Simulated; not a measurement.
Si V, configuration [He] 2p6 3p2 (not the ground configuration). Calculated with a radial shooting solver on a logarithmic mesh with Libxc functionals: Dirac Kohn-Sham, PBE, spin-unpolarised, spherical densities, finite nucleus; open shells fill j = l - 1/2 first; Fermi nuclear charge, rms radius 3.1224 fm.

Normalised radial functions P(r) = r R(r) (large component), r in bohr:

r	1s1/2	3p3/2
0.004042	0.3946	0.0006
0.005097	0.4897	0.0009
0.006428	0.6055	0.0015
0.008106	0.7449	0.0023
0.01022	0.9108	0.0036
0.01289	1.1052	0.0057
0.01626	1.3281	0.0088
0.0205	1.5766	0.0136
0.02586	1.8429	0.0208
0.03261	2.1131	0.0316
0.04113	2.3649	0.0474
0.05186	2.5675	0.0701
0.06541	2.6835	0.1016
0.08315	2.6715	0.1458
0.1049	2.5032	0.2007
0.1322	2.1768	0.2664
0.1668	1.7248	0.3379
0.2103	1.2173	0.4042
0.2652	0.7440	0.4469
0.3345	0.3802	0.4410
0.4218	0.1553	0.3598
0.532	0.0480	0.1858
0.6709	0.0105	-0.0758
0.8461	0.0015	-0.3848
1.067	0.0001	-0.6670
1.356	0.0000	-0.8388
1.711	0.0000	-0.8198
2.157	0.0000	-0.6277
2.721	0.0000	-0.3687
3.431	0.0000	-0.1588
4.327	0.0000	-0.0464
5.457	0.0000	-0.0084

1s1/2: eigenvalue -1898.1 eV, 0 radial nodes, <r> = 0.111 bohr, 90 % of the charge inside 0.199 bohr. 3p3/2 (empty): eigenvalue -51.621 eV, 1 radial node at r = 0.631 bohr, <r> = 1.66 bohr, 90 % of the charge inside 2.48 bohr.

Time and hardware: the run behind this took 0.04 s of wall time on one thread (processor not recorded).
